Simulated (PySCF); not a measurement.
**Ionisation energy of Bh(83+) by level of theory**

Bh(83+) [Ar] 3d6 [3d3/2^4 3d5/2^2, M_J = 4] → Bh(84+) [Ar] 3d5 [3d3/2^4 3d5/2^1, M_J = 5/2], as a difference of total energies. Calculation: PySCF 2.14, in an uncontracted even-tempered set (14 s from 36 bohr⁻², ratio 2.8; 13 p from 46 bohr⁻², ratio 2.8; 8 d from 46 bohr⁻², ratio 2.8; 3 f from 150 bohr⁻², ratio 3); the two-component X2C-1e Hamiltonian. Correlated levels: [Ne] frozen; the 58 highest virtual spinors dropped. "Screened" scales the spin-orbit matrix elements by Boettger's factors to mimic the two-electron term; Breit and QED terms are absent.

| method | ionisation energy (eV) |
| --- | --- |
| GHF (spin-free) | 11915.1 |
| GMP2 (spin-free) | 11916.2 |
| GHF (screened spin-orbit) | 11779.5 |
| GMP2 (screened spin-orbit) | 11779.3 |

Breit and QED terms and the two-electron picture change are absent.

The spin-free rows relax to the high-spin LS determinant and lack the spin-orbit shift.

The labels give the starting determinants; with spin-orbit coupling the two ends relaxed to ⟨J²⟩ = 20.00, ⟨L²⟩ = 14.36, ⟨S²⟩ = 2.85 and ⟨J²⟩ = 8.75, ⟨L²⟩ = 7.66, ⟨S²⟩ = 2.78.

For comparison: 11780 ± 190 eV (theoretical estimate listed by NIST; NIST Atomic Spectra Database, ionization energies).
